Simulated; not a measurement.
Species: Pt3+. Configuration: [Xe] 4f14 5d6.75 5f0.25 (fractional occupations, a model configuration).

Method: scalar-relativistic Kohn-Sham, OLYP, spin-unpolarised, spherical densities, finite nucleus; Fermi nuclear charge, rms radius 5.427 fm; computed with a radial shooting solver on a logarithmic mesh with Libxc functionals.

Energy parts (Ry):
total: -36827.3680
kinetic: 41050.3940
electron-nucleus: -91289.2525
Hartree: 14130.8411
exchange-correlation: -719.3507

Orbitals (lengths in bohr, moments of r in powers of bohr; <r^-3> diverges for s and p1/2):
orbital  occ.  eigenvalue (Ry)  <r^-3>
1s          2        -5764.282       -
2s          2        -1015.539       -
2p          6        -880.8933   24230
3s          2        -240.7569       -
3p          6        -201.5218    5517
3d         10        -158.9403   691.1
4s          2        -53.92131       -
4p          6        -41.04347    1320
4d         10        -25.39292   144.0
4f         14         -7.97922   27.31
5s          2        -10.23657       -
5p          6         -6.83612   221.8
5d       6.75         -2.97214   14.70
5f       0.25         -0.81177  0.1718

The highest occupied level is 5f at -11.045 eV. The density falls to 0.001 e/bohr^3 at r = 3.47 bohr.

Run on one thread of a shared host, so times are rough (Arm Neoverse N1): 0.2 s of CPU time, 0.2 s wall, 15 iterations on 2213 mesh points.
